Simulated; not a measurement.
Ideal-gas functions of FGeH$_{4}$NO, SMILES `[NH2][GeH]([OH])[F]` at 400 K and 1 bar, from a frequency run at PBE0-D4/def2-TZVP.

Molar mass 125.65 g/mol, point group C1 (symmetry number 1), electronic degeneracy 1, moments of inertia 84.448, 96.484, 146.873 u Å². Harmonic wavenumbers (cm⁻¹, unscaled): 155, 199, 214, 265, 288, 469, 675, 689, 728, 746, 766, 902, 936, 1573, 2203, 3585, 3686, 3896.

Use S(trans) = R[1.5 ln M + 2.5 ln T − 1.1517]; rotational temperatures θ = 24.2544 K / I; S(rot) = R[ln(√π/σ · √(T³/θAθBθC)) + 1.5]; for each mode x = 1.438777 ν̃/T, S = R[x/(eˣ − 1) − ln(1 − e⁻ˣ)] and H = RT x/(eˣ − 1); 1 cm⁻¹ = 0.0119627 kJ/mol; R = 8.31446 J/(mol·K).

**Question.** By hand: the entropy, in J/(mol·K).

**Answer.** Translation 175.2. Rotation: θ = 0.2872, 0.2514, 0.1651 K, giving 110.4. Vibration, mode by mode: 13.28, 11.27, 10.69, 9.02, 8.38, 4.89, 2.72, 2.62, 2.34, 2.22, 2.10, 1.43, 1.29, 0.19, 0.03, 0.00, 0.00, 0.00, in all 72.5. Electronic 0.0. Sum 358.1 J/(mol·K).

**Question.** By hand: H − E and G − E in kJ/mol, counted from the electronic energy.

**Answer.** Zero-point energy ½ × 21975 × 0.0119627 = 131.4; thermal vibration 16.5; translation, rotation and pV give 4 RT = 13.3. H − E = 161.2 kJ/mol, and G − E = 161.2 − 400 × 358.1/1000 = 18.0 kJ/mol.

Vibration gives 20 % of the entropy. The sum counts one conformer and one mirror image; others add a mixing term.

Wall times of runs on this molecule (8 atoms): PBE0-D4/def2-TZVP relaxation, 42 s; PBE0-D4/def2-TZVP vibrational analysis, 2.5 min. They ran on 2 threads of Arm Neoverse V1. The hosts were shared, and the program was a development build.
